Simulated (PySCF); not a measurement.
Here is a job for PySCF.
```python
from pyscf import gto, scf, dft

mol = gto.Mole()
mol.atom = '''
    C    -0.00000000   -0.00000000   -0.15909141
    H     0.00000000    0.00000000    0.95454846
'''
mol.basis = '6-31g'
mol.spin = 1
mol.verbose = 3
mol.build()

mf = dft.UKS(mol)
mf.xc = 'pbe'
mf.kernel()
```

### Question
Give the total energy at the level PySCF with PBE/6-31G.

### Answer
-38.4026 Eh

### Question
Give the nuclear repulsion energy, which depends only on the nuclear charges and the geometry.

### Answer
2.8511 Eh

The total energy belongs to the state on which the SCF converged, which isn't shown to be the lowest.
